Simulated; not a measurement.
Reactions of `BCCl`.

Computed with an electronic-structure code on PBE0-D4/def2-TZVP structures; ΔE is electronic, products minus reactants. CBS: MP2 limit from def2 TZ/QZ plus the TZ coupled-cluster correction, frozen cores. This one scheme is used for every species. DFT in def2-TZVPP. B3LYP here is the variant with VWN-RPA as its local correlation; programs differ in this. For Ge outer-core shells are correlated without core-valence functions, which leaves a few kJ/mol of doubt a bond. Scalar relativity is left out up to krypton. One conformer a species, not always the lowest.

```json
{"reaction": "`BCCl` + `O[SiH2][AlH2]` → `BCO[SiH2][AlH2]` + HCl", "CCSD(T)/CBS(def2) (eV)": "?"}
{"reaction": "`BCCl` + `O[SiH2][GeH3]` → `BO[SiH2][GeH3]` + `CCl`", "CCSD(T)/CBS(def2) (eV)": "-1.45"}
{"reaction": "`BCCl` + orthosilicic acid → `BO[Si](O)(O)O` + `CCl`", "CCSD(T)/CBS(def2) (eV)": "-1.33"}
{"reaction": "`BCCl` + `[CH3][GeH2][F]` → `B[CH2][GeH2][F]` + `CCl`", "CCSD(T)/CBS(def2) (eV)": "?"}
{"reaction": "`BCCl` + `B[NH][AlH2]` → `BC[N](B)[AlH2]` + HCl", "CCSD(T)/CBS(def2) (eV)": "0.14"}
{"reaction": "`BCCl` + `CNCN` → `BN(C)CN` + `CCl`", "CCSD(T)/CBS(def2) (eV)": "?"}
{"reaction": "`BCCl` + `N[SiH3]` → `N[SiH2]CCl` + BH₃", "CCSD(T)/CBS(def2) (eV)": "0.05"}
{"reaction": "`BCCl` + `C#C[SiH2]O` → `BO[SiH2]C#C` + `CCl`", "CCSD(T)/CBS(def2) (eV)": "-1.41"}
{"reaction": "`BCCl` + `CCCl` → `ClCCCCl` + BH₃", "CCSD(T)/CBS(def2) (eV)": "0.41"}
```

(1) Fill in the missing values. (Best estimate.)

Largest T1 diagnostic: 0.014, for `BO[SiH2]C#C`.

## Answers

(1) Computed: `BCCl` + `O[SiH2][AlH2]` → `BCO[SiH2][AlH2]` + HCl: +0.35 eV; `BCCl` + `[CH3][GeH2][F]` → `B[CH2][GeH2][F]` + `CCl`: -0.18 eV; `BCCl` + `CNCN` → `BN(C)CN` + `CCl`: -1.63 eV.

Wall times of runs on species here (2 to 14 atoms): PBE0-D4/def2-TZVPP single point (22 runs), 0.2 to 7 s each; PBE0-D4/def2-TZVP vibrational analysis (18 runs), 1.5 s to 4.1 min each. They ran on 2 to 4 threads of various AMD EPYC, Arm Neoverse and Intel Xeon processors (where recorded). Some hosts were shared, and the program was a development build.
